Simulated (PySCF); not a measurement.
Species: C8H11P.
Numbering: `[CH2:1]=[CH:2][p:3]1[cH:4][cH:5][c:6]([CH3:7])[c:8]1[CH3:9]`

Definitions: NICS(0) = −σiso at the ring centroid; NICS(1) = −σiso and NICS(1)zz = −σzz at ±1 Å along the ring normal z. Level: GIAO PBE0/pcSseg-1 (PySCF, non-relativistic, gas phase) on the GFN2-xTB geometry, one conformer.

Ring bond lengths (Å), with Mayer bond orders in brackets: P3–C4 1.801 (1.00), C4–C5 1.345 (1.75), C5–C6 1.445 (1.14), C6–C8 1.353 (1.69), C8–P3 1.819 (0.95).

Task: What do the NICS probes read (ppm)?

Result: 
| ring | type | NICS(0) | NICS(1), two faces | NICS(1)zz, two faces | rms pucker (Å) | centre to ring atoms, mean (Å) |
| --- | --- | --- | --- | --- | --- | --- |
| P3–C4–C5–C6–C8 | 5-membered ring with P; bonds drawn aromatic by RDKit's count | -3.9 | -5.7 / -5.6 | -8.3 / -9.6 | 0.04 | 1.31 |

Task: What can be read from them?

Result: 
- P3–C4–C5–C6–C8: mean NICS(1)zz -8.9 ppm, shielded.

Task: What does the geometric index give? HOMA = 1 − mean of α(R − Ropt)² over the ring bonds, with Krygowski's 1993 parameters (CC: Ropt 1.388 Å, α 257.7 Å⁻²; CP: Ropt 1.698 Å, α 118.91 Å⁻²).

Result: 
- P3–C4–C5–C6–C8: HOMA 0.07; the largest term is that of C8–P3, α(R − Ropt)² = 1.73.

Task: List the ring angles and the Hirshfeld charges of the ring atoms.

Result: 
- P3–C4–C5–C6–C8: P3 89.7° (+0.156 e), C4 110.5° (-0.115 e), C5 115.1° (-0.053 e), C6 113.4° (-0.009 e), C8 110.6° (-0.051 e); sum 539.1° against 540° for a flat convex ring.

Task: What are the shieldings of the ring atoms and their hydrogens in the same run (means over atoms taken as equivalent)?

Result: 
| atoms | environment | σ isotropic (ppm) | principal values of the symmetric part, first atom (ppm) |
| --- | --- | --- | --- |
| P3 | ring phosphorus | 299.5 | 250.7, 301.6, 346.0 |
| C4 | unsaturated ring CH carbon | 48.6 | -55.6, 37.8, 163.5 |
| C5 | unsaturated ring CH carbon | 35.7 | -61.2, 42.8, 125.5 |
| C6 | unsaturated ring carbon | 40.3 | -58.5, 40.2, 139.2 |
| C8 | unsaturated ring carbon | 38.1 | -50.8, 18.7, 146.3 |
| H on C4 | hydrogen on carbon | 24.96 | 22.8, 25.4, 26.6 |
| H on C5 | hydrogen on carbon | 24.63 | 22.1, 24.2, 27.6 |

The values belong to the conformer `[CH2:1]=[CH:2][p:3]1[cH:4][cH:5][c:6]([CH3:7])[c:8]1[CH3:9]`: C1–C2–P3–C4 -35°.

Timing: the PBE0/pcSseg-1 NMR shielding run behind this (20 atoms in its input) took 2.5 min (wall time) on one thread (processor not recorded).
